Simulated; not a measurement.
Species: Be2+. Configuration: 1s1 2p1 (not the ground configuration).

All-electron calculation, non-relativistic Kohn-Sham, PBEsol, spin-polarised, spherical densities, point nucleus; open shells are filled with parallel spins first. Program: a radial shooting solver on a logarithmic mesh with Libxc functionals.

Energy parts (hartree):
part                     energy
total                  -9.10411
kinetic                 9.08875
electron-nucleus      -19.00270
Hartree                 2.29832
exchange-correlation   -1.48848

Orbitals (lengths in bohr, moments of r in powers of bohr; r(max) is where P^2 peaks; r(90%) holds 90 % of the orbital's charge):
| orbital | occ. | eigenvalue (hartree) | r(max) | r(90%) | <r^2> | <r^4> |
|---|---|---|---|---|---|---|
| 1s up | 1 | -6.28919 | 0.2508 | 0.683 | 0.1970 | 0.1002 |
| 2s up | 0 | -1.07869 | 1.491 | 2.70 | 3.616 | 22.09 |
| 2p up | 1 | -0.95426 | 1.261 | 2.57 | 3.069 | 18.22 |

The highest occupied level is 2p up at -25.967 eV. The configuration is held as typed, so some empty levels lie below it. The density falls to 0.001 e/bohr^3 at r = 2.88 bohr. The electron density at the nucleus is 20.08 e/bohr^3. Spin moment in Bohr magnetons: 2.

The calculation behind this took 0.04 s (wall time) on one thread (processor not recorded).
